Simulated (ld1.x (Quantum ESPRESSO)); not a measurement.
## Configuration tests for antimony (Sb) (PAW)

antimony (Sb), PAW, made with ld1.x (Quantum ESPRESSO) 7.5 (PBEsol, fully relativistic). Core [Ar] 3d10, reference 4s2 4p6 4d10 5s2 5p3. Waves: 4s (bound): rcut 1.00, rcutus 1.20 bohr; 5s (bound): rcut 1.00, rcutus 1.20 bohr; 4p (bound): rcut 1.45, rcutus 1.70 bohr; 5p (bound): rcut 1.45, rcutus 1.70 bohr; 4d (bound): rcut 1.35, rcutus 1.80 bohr; 4d channel at -1.85 Ry: rcut 1.35, rcutus 1.80 bohr. Local part: all-electron potential smoothed inside 1.45 bohr (lloc = -1). Core correction: a·sin(br)/r model core inside 1.10 bohr. Augmentation charge: PSQ, inside the norm-conserving radii.

Open shells are filled in proportion to 2j + 1 (rel_dist='average').

Energies are relative to the spin-unpolarised reference configuration 4s2 4p6 4d10 5s2 5p3; without spin polarisation the order of configurations can differ from experiment.

```tsv
valence configuration	charge	ΔE all-electron (eV)	error AE − PS (meV)
4s2 4p6 4d10 5s2 5p2	+1	8.361	+0.7
4s2 4p6 4d10 5s2 5p1	+2	24.393	+3.2
4s2 4p6 4d10 5s2 5p0	+3	48.864	+5.5
4s2 4p6 4d10 5s0 5p5	0	16.439	+0.7
4s2 4p5 4d10 5s2 5p3	+1	110.013	-38
4s1 4p6 4d10 5s2 5p3	+1	157.174	-76
4s2 4p6 4d9 5s2 5p4	0	31.001	-14
```

Levels in the configuration 4s2 4p6 4d10 5s2 5p0:

```tsv
level	all-electron (eV)	pseudo (eV)
4s j=1/2	-178.022	-178.028
4p j=1/2	-137.035	-137.027
4p j=3/2	-128.405	-128.398
4d j=3/2	-63.498	-63.499
4d j=5/2	-62.237	-62.237
5s j=1/2	-38.969	-38.972
```

ld1.x printed “convergence not achieved” for 6 of the counted tests; their residual had stalled under 1e-8, short of the target of 1e-14.

The ghost test of this file was not conclusive.

Cost: the run behind this took 14 s on one thread (processor not recorded).
